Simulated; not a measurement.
Kinetic energies: the exact non-interacting value of the Kohn-Sham orbitals and orbital-free approximations, as 100 (|E| - |E exact|)/|E exact|, negative where the magnitude is too small. Species: Bh [Rn] 5f14 6d5 7s2; O7+ 1s1. Calculated with a radial shooting solver on a logarithmic mesh with Libxc functionals: non-relativistic Kohn-Sham, PBE, spin-polarised, spherical densities, point nucleus. Every spin shell is full or empty, so the densities are truly spherical. Functionals are evaluated on that one density, not self-consistently.

functional            Bh      O7+
exact (hartree)  36733.1  31.9482
Thomas-Fermi       -4.19    -8.31
von Weizsacker    -67.91    0.00
TF + vW/9          -0.62    +2.80
TF + vW/5          +2.23   +11.69
LC94               +0.04    +2.29
APBEK              +0.06    +2.13
revAPBEK           +0.17    +3.03
Perdew 92          -0.62    +2.82
Thakkar            -0.85    +2.49
Pearson            -0.75    -2.29
LKT               +14.28   +62.66
PG1               +11.10   +55.34
DePristo-Kress     -0.19    +2.97
Ernzerhof          -0.44    +6.73

Of two timed runs behind this, the shorter needed 0.04 s of wall time and the longer 0.33 s, on one thread (processor not recorded).
